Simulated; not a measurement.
`C[O][Mo](=[O])(=[O])[O]C` + H–F → `C[O][Mo](=[O])(=[O])[F]` + CH₃OH at 700 K and 1 bar (ligand exchange at a Mo–O bond).

Calculated with an electronic-structure code (gas phase, PBE0-D4/def2-TZVP geometries, no zero-point term in ΔE). CCSD(T)/CBS is the MP2 limit (def2-TZVPP, def2-QZVPP) plus CCSD(T) − MP2 in def2-TZVPP, frozen cores. This one scheme is used for every species. Elements past krypton have def2 core potentials. For Mo outer-core shells are correlated without core-valence functions, which leaves a few kJ/mol of doubt a bond. Each species was taken in one conformer, which may not be the lowest.

```json
{"species": "`C[O][Mo](=[O])(=[O])[O]C`", "CCSD(T)/CBS energy (Eh)": "-448.67310", "H − E (kJ/mol)": "337.1", "S (J/(mol·K))": "573.7"}
{"species": "H–F", "CCSD(T)/CBS energy (Eh)": "-100.39570", "H − E (kJ/mol)": "45.2", "S (J/(mol·K))": "198.5"}
{"species": "`C[O][Mo](=[O])(=[O])[F]`", "CCSD(T)/CBS energy (Eh)": "-433.45599", "H − E (kJ/mol)": "210.2", "S (J/(mol·K))": "487.7"}
{"species": "CH₃OH", "CCSD(T)/CBS energy (Eh)": "-115.61712", "H − E (kJ/mol)": "170.8", "S (J/(mol·K))": "288.5"}
```

H − E and S are ideal-gas, rigid-rotor, harmonic terms from PBE0-D4/def2-TZVP, for one conformer and one mirror image of each species. 1 Eh = 2625.50 kJ/mol, R = 8.31446 J/(mol·K).

**Question.** By hand: ΔE, ΔH, ΔS and ΔG.

**Answer.** ΔE = (-433.45599) + (-115.61712) − (-448.67310) − (-100.39570) = -0.00431 Eh = -11.3 kJ/mol. Δ(H − E) = 210.2 + 170.8 − 337.1 − 45.2 = -1.3, so ΔH = -12.6 kJ/mol. ΔS = 487.7 + 288.5 − 573.7 − 198.5 = 4.0 J/(mol·K). ΔG = -12.6 − 700 × (4.0)/1000 = -15.4 kJ/mol.

**Question.** By hand: the equilibrium constant, and the temperature at which ΔG would vanish if ΔH and ΔS stayed fixed.

**Answer.** log₁₀ K = −ΔG/(RT ln 10) = 1.1. ΔH and −TΔS have one sign here, so there is no such temperature.

The number of gas molecules stays the same, so ΔS is small and ΔH decides. A doubt of 5 kJ/mol in ΔE shifts log₁₀ K by 0.4 here. Other conformers and mirror images would add mixing entropy, several J/(mol·K) or more a flexible species. Modes under 60 cm⁻¹, often nearly free rotors, make the harmonic entropy too high. These are equilibria of isolated gas molecules and say nothing of rates. Largest T1 diagnostic: 0.024 (customary marks: 0.02 for closed shells, 0.045 for open ones).

ΔS is within the doubt of such terms, so its sign, and with it that verdict, could turn.

Wall times of runs on species here (2 to 13 atoms): PBE0-D4/def2-TZVPP single point (4 runs), 0.15 to 9.5 s each on 2 to 4 threads, plus one NVIDIA H100 GPU for one of the runs; MP2/def2-QZVPP single point (2 runs), 13 to 24 s each on 2 to 4 threads, plus one NVIDIA H100 GPU for one of the runs; PBE0-D4/def2-TZVP relaxation (4 runs), 0.76 to 48 s each on 2 to 4 threads, plus one NVIDIA H100 GPU for one of the runs; PBE0-D4/def2-TZVP vibrational analysis (4 runs), 1.2 s to 2.7 min each on 2 to 4 threads, plus one NVIDIA H100 GPU for one of the runs. They ran on AMD EPYC 7R13 or Arm Neoverse V1 (where recorded). Some hosts and some GPUs were shared, so the times are rough. The program was a development build.
